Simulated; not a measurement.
Results of a calculation; reference values are marked as such.
Question: Es XXXV, configuration [Xe] 4f9 6s2 (not the ground configuration). Level of theory: Dirac Kohn-Sham, LDA (Slater exchange, Perdew-Wang correlation), spin-unpolarised, spherical densities, point nucleus; open shells fill j = l - 1/2 first (a radial shooting solver on a logarithmic mesh with Libxc functionals). Some entries of the table are withheld. Estimate them.

orbital  occ.  eigenvalue (hartree)  <1/r> (bohr^-1)  <r> (bohr)
1s1/2       2             -5148.823            141.8     0.01217
2s1/2       2             -1026.557            36.44     0.05024
2p1/2       2             -993.3070            36.26     0.04025
2p3/2       4             -789.3716            24.81     0.05150
3s1/2       2             -298.7784            13.13      0.1311
3p1/2       2                   (1)              (2)      0.1227
3p3/2       4                   (3)              (4)      0.1426
3d3/2       4             -212.9804            9.864      0.1224
3d5/2       6             -203.6649            9.305      0.1281
4s1/2       2             -109.8816            5.770      0.2781
4p1/2       2             -103.0516              (5)         (6)
4p3/2       4             -89.23350              (7)         (8)
4d3/2       4             -78.71735            4.465      0.3008
4d5/2       6             -76.17043            4.269      0.3105
4f5/2       6             -62.66219            4.066         (9)
4f7/2       3             -61.91778            3.994        (10)
5s1/2       2             -52.13521            2.889        (11)
5p1/2       2             -49.07511            2.807      0.5304
5p3/2       4             -44.40788            2.420      0.5832
6s1/2       2             -30.41355            1.707      0.8662

Answer: 
(1) 3p1/2 eigenvalue (hartree): -283.8246
(2) 3p1/2 <1/r> (bohr^-1): 13.00
(3) 3p3/2 eigenvalue (hartree): -235.6994
(4) 3p3/2 <1/r> (bohr^-1): 9.966
(5) 4p1/2 <1/r> (bohr^-1): 5.657
(6) 4p1/2 <r> (bohr): 0.2745
(7) 4p3/2 <1/r> (bohr^-1): 4.614
(8) 4p3/2 <r> (bohr): 0.3098
(9) 4f5/2 <r> (bohr): 0.2870
(10) 4f7/2 <r> (bohr): 0.2914
(11) 5s1/2 <r> (bohr): 0.5235

Time and hardware: the run behind this took 0.15 s of wall time on one thread of Arm Neoverse V1. The host was shared, so the time is rough.
